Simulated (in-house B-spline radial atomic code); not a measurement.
Spin-orbit splittings of orbital energies (j = l + 1/2 less j = l - 1/2) and ratios of mean radii (lower j over upper j) along the 16-electron series, configuration [Ne] 3s2 3p4. Computed with a B-spline radial code for spherical atoms: Dirac-Hartree-Fock, average of the configuration, finite nuclei.

For ions that NIST doesn't list, the configuration is carried over from the isoelectronic series.

| ion | Z | splitting of 3p (eV) | radius ratio of 3p | splitting of 2p (eV) | radius ratio of 2p |
| --- | --- | --- | --- | --- | --- |
| Fr71+ | 87 | 790.53 | 0.9099 | 2974.21 | 0.8435 |
| Ra72+ | 88 | 836.86 | 0.90735 | 3143.76 | 0.83924 |
| Ac73+ | 89 | 885.56 | 0.90473 | 3321.75 | 0.83488 |
| Th74+ | 90 | 936.67 | 0.90206 | 3508.46 | 0.83044 |
| Pa75+ | 91 | 990.41 | 0.89933 | 3704.52 | 0.82591 |
| U76+ | 92 | 1046.78 | 0.89654 | 3910.07 | 0.82129 |
| Np77+ | 93 | ? | ? | ? | ? |
| Pu78+ | 94 | 1168.2 | 0.89076 | 4352.26 | 0.81174 |
| Am79+ | 95 | 1233.51 | 0.88776 | 4589.83 | 0.80682 |
| Cm80+ | 96 | 1302.12 | 0.88469 | 4839.26 | 0.80179 |
| Bk81+ | 97 | 1374.13 | 0.88156 | 5100.88 | 0.79666 |
| Cf82+ | 98 | 1449.73 | 0.87835 | 5375.38 | 0.79142 |
| Es83+ | 99 | 1529.12 | 0.87506 | 5663.51 | 0.78607 |
| Fm84+ | 100 | 1612.48 | 0.87169 | 5965.87 | 0.78061 |
| Md85+ | 101 | 1700.03 | 0.86824 | 6283.33 | 0.77502 |
| No86+ | 102 | 1792 | 0.8647 | 6616.64 | 0.76931 |
| Lr87+ | 103 | 1888.55 | 0.86108 | 6966.51 | 0.76348 |
| Rf88+ | 104 | ? | ? | ? | ? |
| Db89+ | 105 | 2096.68 | 0.85356 | 7720.33 | 0.75142 |
| Sg90+ | 106 | ? | ? | ? | ? |
| Bh91+ | 107 | 2326.58 | 0.84564 | 8552.76 | 0.73881 |
| Hs92+ | 108 | 2450.5 | 0.84153 | 9001.41 | 0.73228 |
| Mt93+ | 109 | 2580.68 | 0.83731 | 9472.84 | 0.72561 |
| Ds94+ | 110 | 2717.66 | 0.83298 | 9968.99 | 0.71879 |
| Rg95+ | 111 | 2861.93 | 0.82852 | 10491.6 | 0.71179 |

Task: Fill in the row of Np77+.

Result: splitting of 3p (eV): 1106.05; radius ratio of 3p: 0.89368; splitting of 2p (eV): 4125.97; radius ratio of 2p: 0.81656.

Task: Fill in the row of Rf88+.

Result: splitting of 3p (eV): 1990.04; radius ratio of 3p: 0.85737; splitting of 2p (eV): 7334.13; radius ratio of 2p: 0.75752.

Task: Fill in the row of Sg90+.

Result: splitting of 3p (eV): 2208.76; radius ratio of 3p: 0.84965; splitting of 2p (eV): 8126.17; radius ratio of 2p: 0.74519.

Task: With what power of Z does the column «splitting of 3p (eV)» change over this range?

Result: A fit of the logarithm of its size against log Z from Z = 87 to 111 has slope 5.27. An unscreened hydrogenic electron would give 4 at low Z; screening and relativity both raise the apparent power.

Time and hardware: 25 timed runs behind this needed 0.26 to 0.73 s of wall time each (median 0.43 s), on one thread (processor not recorded).
